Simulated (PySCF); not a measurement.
**Working out the electron affinity of Po**

Po⁻ [Xe] 4f14 5d10 6s2 6p5 (2P) → Po [Xe] 4f14 5d10 6s2 6p4 (3P). All numbers are calculated (PySCF 2.14, scalar relativity through the core potential, in def2-TZVPPD with the def2 core potential (60 electrons) (7s6p4d2f, 59 functions)). Frozen: nothing. Energies in hartree (1 hartree = 27.21139 eV):

```json
{"part": "UHF", "Po⁻ (lower)": "-236.759415", "Po (upper)": "-236.725824"}
{"part": "MP2 opposite-spin", "Po⁻ (lower)": "-0.352836", "Po (upper)": "-0.331204"}
{"part": "MP2 same-spin", "Po⁻ (lower)": "-0.203538", "Po (upper)": "-0.194798"}
```

Question: What does Hartree-Fock give?

Answer: (-236.725824) − (-236.759415) = 0.033591 hartree = 0.914 eV.

Question: What do MP2 and SCS-MP2 (6/5 opposite-spin, 1/3 same-spin) give?

Answer: The opposite-spin parts differ by 0.589 eV and the same-spin parts by 0.238 eV. MP2: 0.914 + (0.589) + (0.238) = 1.741 eV. SCS-MP2: 0.914 + 1.2 × (0.589) + (0.238)/3 = 1.700 eV.
